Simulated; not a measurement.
```yaml
crystal:
  periodic: [false, false, false]
  atoms:
    - {symbol: Cu, position_ang: [1.034267, -0.570606, -0.845955]}
    - {symbol: O, position_ang: [0.209457, 0.585167, -2.127443]}
    - {symbol: C, position_ang: [0.871852, 1.776444, -2.580763]}
    - {symbol: C, position_ang: [2.140284, 1.336612, -3.324328]}
    - {symbol: C, position_ang: [-0.099214, 2.502148, -3.521837]}
    - {symbol: C, position_ang: [1.230464, 2.671145, -1.384545]}
    - {symbol: Cu, position_ang: [-1.108904, 0.654974, -0.742776]}
    - {symbol: O, position_ang: [-1.978841, 0.286221, 0.919853]}
    - {symbol: C, position_ang: [-3.301770, -0.275862, 0.950148]}
    - {symbol: C, position_ang: [-4.265801, 0.806158, 0.445764]}
    - {symbol: C, position_ang: [-3.366260, -1.519073, 0.050488]}
    - {symbol: C, position_ang: [-3.599666, -0.649451, 2.408422]}
    - {symbol: Cu, position_ang: [-0.444451, -0.839484, 1.112585]}
    - {symbol: O, position_ang: [1.201866, -1.709768, 0.682065]}
    - {symbol: C, position_ang: [2.341818, -1.628776, 1.551246]}
    - {symbol: C, position_ang: [3.496207, -2.356652, 0.848960]}
    - {symbol: C, position_ang: [1.964922, -2.326203, 2.865354]}
    - {symbol: C, position_ang: [2.707732, -0.158820, 1.805706]}
    - {symbol: H, position_ang: [2.804122, 0.779171, -2.628955]}
    - {symbol: H, position_ang: [1.877954, 0.660759, -4.162246]}
    - {symbol: H, position_ang: [2.704662, 2.201295, -3.728504]}
    - {symbol: H, position_ang: [0.344464, 3.430615, -3.934819]}
    - {symbol: H, position_ang: [-0.383408, 1.839342, -4.362885]}
    - {symbol: H, position_ang: [-1.023592, 2.771551, -2.969334]}
    - {symbol: H, position_ang: [0.307653, 2.950047, -0.830850]}
    - {symbol: H, position_ang: [1.742278, 3.604509, -1.697952]}
    - {symbol: H, position_ang: [1.896597, 2.126200, -0.682881]}
    - {symbol: H, position_ang: [-4.185504, 1.714125, 1.075687]}
    - {symbol: H, position_ang: [-5.318604, 0.458367, 0.456120]}
    - {symbol: H, position_ang: [-3.999918, 1.085818, -0.595843]}
    - {symbol: H, position_ang: [-2.635860, -2.279955, 0.401320]}
    - {symbol: H, position_ang: [-3.102699, -1.247707, -0.994278]}
    - {symbol: H, position_ang: [-4.374817, -1.981731, 0.046569]}
    - {symbol: H, position_ang: [-4.615112, -1.079231, 2.524890]}
    - {symbol: H, position_ang: [-3.515650, 0.244652, 3.057357]}
    - {symbol: H, position_ang: [-2.859582, -1.399376, 2.759414]}
    - {symbol: H, position_ang: [4.420223, -2.351651, 1.461817]}
    - {symbol: H, position_ang: [3.715656, -1.861045, -0.119910]}
    - {symbol: H, position_ang: [3.214371, -3.407342, 0.639174]}
    - {symbol: H, position_ang: [1.660423, -3.373151, 2.668072]}
    - {symbol: H, position_ang: [2.806649, -2.331183, 3.587142]}
    - {symbol: H, position_ang: [1.105325, -1.800543, 3.333693]}
    - {symbol: H, position_ang: [2.955236, 0.339273, 0.843177]}
    - {symbol: H, position_ang: [1.845734, 0.377254, 2.256802]}
    - {symbol: H, position_ang: [3.579440, -0.054256, 2.484263]}
basis:
  gaussian: {orbitals: def2-SVP, fitting: {mean_field: def2-universal-jkfit}}
total_charge: 1
magnetization: {spin_polarized: true, initial_magnetization: 1}
hamiltonian: {xc: {name: B2GP-PLYP}}
scf: {omitted_lower_state_checks: [starts]}
output: {forces: true}
```

```sh
$ dft run in.yaml --threads 2 --pin off --events-out ev --progress --plain --max-ram 32768MiB --backend cuda --devices 0, --max-vram 18GiB
```

It prints (some lines left out):

```
Functional definition: B2GP-PLYP
2409 factors; integrals over basis functions are off by at most 2.3e-1 eV
mean field evaluation 1: about -152783.5167 eV, gradient 8.2e1 eV
mean field evaluation 2: about -152783.5216 eV, gradient 8.2e1 eV
mean field evaluation 4: about -152808.5717 eV, gradient 2.5e1 eV
mean field evaluation 8: about -152811.7581 eV, gradient 3.4e0 eV
mean field evaluation 16: about -152812.3892 eV, gradient 5.0e-1 eV
mean field evaluation 32: about -152812.4259 eV, gradient 2.2e-1 eV
mean field -152812.42910347 eV, -5615.7531895678 hartree, gradient 2.3e-6 eV, S^2 0.778545; 0 other end points of the search recorded, 0 dependent functions left out
30 core orbitals not correlated: weight in the atoms' cores, before any rotation towards them, 1.000 or more for the frozen orbitals, at most 0.000 for the correlated occupied ones
reference -152812.42935449 eV, -5615.7531987926 hartree; 75, 74 occupied and 333, 334 virtual orbitals, 2409 factors
second order -110.34507181 eV of doubles, -0.00000000 eV of singles
Total energy: -152852.15358034 eV, -5617.2130371666 hartree
Atom 0 force     0.144056     0.005554    -0.307824 eV/Å
Atom 1 force    -0.236745    -0.468979     0.828302 eV/Å
Atom 2 force     0.326045     0.566998    -0.288930 eV/Å
Atom 3 force     0.024555    -0.156439    -0.035939 eV/Å
Atom 4 force    -0.158366    -0.063860    -0.049723 eV/Å
Atom 5 force    -0.080762    -0.087190     0.161396 eV/Å
Atom 6 force     0.011528     0.283502    -0.190177 eV/Å
Atom 7 force     0.918641    -0.564612    -0.341396 eV/Å
Atom 8 force    -0.839187    -0.240756     0.212714 eV/Å
Atom 9 force     0.141879     0.211919    -0.041986 eV/Å
Atom 10 force     0.199638     0.071030    -0.117446 eV/Å
Atom 11 force     0.099142     0.120829     0.094644 eV/Å
Atom 12 force     0.048455     0.063201    -0.151188 eV/Å
Atom 13 force    -0.886894     0.743907    -0.102018 eV/Å
Atom 14 force     0.713945    -0.140580     0.568100 eV/Å
Atom 15 force    -0.081715    -0.107761    -0.204282 eV/Å
Atom 16 force    -0.150582    -0.135708    -0.092494 eV/Å
Atom 17 force    -0.125317     0.076220    -0.174755 eV/Å
Atom 18 force    -0.143564     0.202409    -0.230187 eV/Å
Atom 19 force     0.084461     0.244248     0.274623 eV/Å
Atom 20 force    -0.225275    -0.304159     0.177172 eV/Å
Atom 21 force    -0.128573    -0.348980     0.181787 eV/Å
Atom 22 force     0.110496     0.229014     0.281681 eV/Å
Atom 23 force     0.291510    -0.039890    -0.196869 eV/Å
Atom 24 force     0.294325    -0.007710    -0.168407 eV/Å
Atom 25 force    -0.213665    -0.379576     0.106388 eV/Å
Atom 26 force    -0.153690     0.210607    -0.225055 eV/Å
Atom 27 force    -0.045239    -0.316507    -0.200874 eV/Å
Atom 28 force     0.423151     0.069653    -0.000109 eV/Å
Atom 29 force    -0.153228    -0.085335     0.309463 eV/Å
Atom 30 force    -0.256804     0.111524    -0.105901 eV/Å
Atom 31 force    -0.135657    -0.124753     0.302334 eV/Å
Atom 32 force     0.419881     0.179467     0.033810 eV/Å
Atom 33 force     0.400479     0.127082    -0.072464 eV/Å
Atom 34 force    -0.048235    -0.302534    -0.222359 eV/Å
Atom 35 force    -0.267979     0.147913    -0.040556 eV/Å
Atom 36 force    -0.377515     0.048183    -0.191149 eV/Å
Atom 37 force    -0.010800    -0.168892     0.317084 eV/Å
Atom 38 force     0.106252     0.353079     0.086544 eV/Å
Atom 39 force     0.130893     0.340057     0.075072 eV/Å
Atom 40 force    -0.334229     0.056746    -0.270509 eV/Å
Atom 41 force     0.259269    -0.134943    -0.013149 eV/Å
Atom 42 force    -0.021340    -0.124586     0.346906 eV/Å
Atom 43 force     0.294268    -0.095327    -0.059892 eV/Å
Atom 44 force    -0.367508    -0.064065    -0.262382 eV/Å
Dipole moment:    -0.006986    -0.066168     0.399218 e Å
Checks for a lower state left out: starts
```

Hardware: 2 threads of AMD EPYC 7R13 on a shared host and a share (18 GiB) of an NVIDIA H100 80GB HBM3. Wall time 45 s, peak host memory 4.9 GiB.

Correlated methods freeze 30 core orbitals.

The dipole of an ion depends on the origin.
